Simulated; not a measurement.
Reactions of CH$_{7}$AlFNSi (`C[N]([SiH3])[AlH][F]`).

Computed with an electronic-structure code on PBE0-D4/def2-TZVP structures; ΔE is electronic, products minus reactants. CCSD(T)/CBS is the MP2 limit (def2-TZVPP, def2-QZVPP) plus CCSD(T) − MP2 in def2-TZVPP, frozen cores. This one scheme is used for every species. Functionals use def2-TZVPP. For Br, Ga, Mg outer-core shells are correlated without core-valence functions, which leaves a few kJ/mol of doubt a bond. Scalar relativity is left out up to krypton. One conformer a species, not always the lowest.

| reaction | CCSD(T)/CBS(def2) (kJ/mol) |
| --- | --- |
| `C[N]([SiH3])[AlH][F]` + `BS` → `BS[SiH3]` + `C[NH][AlH][F]` | 1 |
| `C[N]([SiH3])[AlH][F]` + `[OH][Mg][OH]` → `[OH][Mg][O][SiH3]` + `C[NH][AlH][F]` | -74 |
| `C[N]([SiH3])[AlH][F]` + H–F → `[F][AlH][F]` + `CN[SiH3]` | ? |
| `C[N]([SiH3])[AlH][F]` + `OC1=CC1` → `[SiH3]OC1=CC1` + `C[NH][AlH][F]` | -33 |
| `C[N]([SiH3])[AlH][F]` + `CSCF` → `C[S][AlH][F]` + `CN([SiH3])CF` | ? |
| `C[N]([SiH3])[AlH][F]` + `[OH][Ga]([OH])[Cl]` → `C[O][Ga]([OH])[Cl]` + `[F][AlH][NH][SiH3]` | 13 |
| `C[N]([SiH3])[AlH][F]` + `C[O][AlH][Br]` → `[SiH3][O][AlH][Br]` + `C[N](C)[AlH][F]` | -88 |
| `C[N]([SiH3])[AlH][F]` + `C[SiH2]CF` → `F[CH2][AlH][F]` + `C[SiH2]N(C)[SiH3]` | ? |
| `C[N]([SiH3])[AlH][F]` + `N[SiH2]N[SiH2]O` → `N[SiH2][NH][AlH][F]` + `CN([SiH3])[SiH2]O` | -2 |
| `C[N]([SiH3])[AlH][F]` + HBr → `[F][AlH][Br]` + `CN[SiH3]` | -63 |

**Question.** Fill in the missing values. (Best estimate.)

**Answer.** The calculation gave: `C[N]([SiH3])[AlH][F]` + H–F → `[F][AlH][F]` + `CN[SiH3]`: -84.8 kJ/mol; `C[N]([SiH3])[AlH][F]` + `CSCF` → `C[S][AlH][F]` + `CN([SiH3])CF`: -17.3 kJ/mol; `C[N]([SiH3])[AlH][F]` + `C[SiH2]CF` → `F[CH2][AlH][F]` + `C[SiH2]N(C)[SiH3]`: +51.0 kJ/mol.

Largest T1 diagnostic: 0.015, for `BS`.

Wall times of runs on species here (2 to 16 atoms): PBE0-D4/def2-TZVPP single point (28 runs), 0.15 to 10 s each on 2 to 4 threads, plus one NVIDIA H100 GPU for 2 of the runs; PBE0-D4/def2-TZVP vibrational analysis (21 runs), 1.2 s to 3.1 min each on 2 to 4 threads, plus one NVIDIA H100 GPU for one of the runs. They ran on various AMD EPYC and Arm Neoverse processors (where recorded). Some hosts and some GPUs were shared with other jobs. The program was a development build.
